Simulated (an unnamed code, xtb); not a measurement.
One start, two levels: GaO4, start arrangement: zigzag chain, atoms in the order Ga-O-O-O-O.

```xyz
5

Ga    -0.7715    -1.8835    -1.5582
O     -0.4167    -0.5110    -1.1745
O      0.0154    -0.2153     0.1977
O      0.3703     1.1571     0.5814
O      0.8024     1.4528     1.9535
```
Charge 0, spin multiplicity 2.

With GFN2-xTB as run in xtb the first stationary point (minimum) lies 3.14 eV below the start; the network of the start is kept, and the end is a bent chain Ga–O–O–O–O; point group Cs.

**Question.** What does PBE-D3(BJ)/def2-TZVP, unrestricted (unnamed code) give from the same start?

**Answer.** A different structure: the first stationary point (very flat minimum (lowest mode 6i cm⁻¹; its symmetry is not resolved)) lies 4.36 eV below the start; it ends as a complex of GaO2 + O2 (closest contact O3···O4 1.8 Å); point group Cs.
Bond lengths (Å): Ga1–O2 1.891, O2–O3 1.345, O4–O5 1.226; angles (°): Ga1–O2–O3 139.9; closest contact between the pieces: O3···O4 1.81. The multiplicity was held at 2; other spin states were not compared, and one may lie lower.
GFN2-xTB: This xTB method has no spin polarisation; the multiplicity only sets the occupations.
PBE-D3(BJ): Another start of this set ends 1.20 eV lower at this level ([O][Ga]1[O]O[O]1; C2v).
PBE-D3(BJ): <S²> = 0.79.
PBE-D3(BJ): Which piece holds the spin is not read from the run. Bonds are judged by distance (1.2 times the sum of covalent radii, 1.32 for bridging hydrogen, 1.5 where pieces are held stiffly; atoms across a flat four-ring of two O, N, S or halogen bridges, and doubly bridged s-block atoms, are not joined).
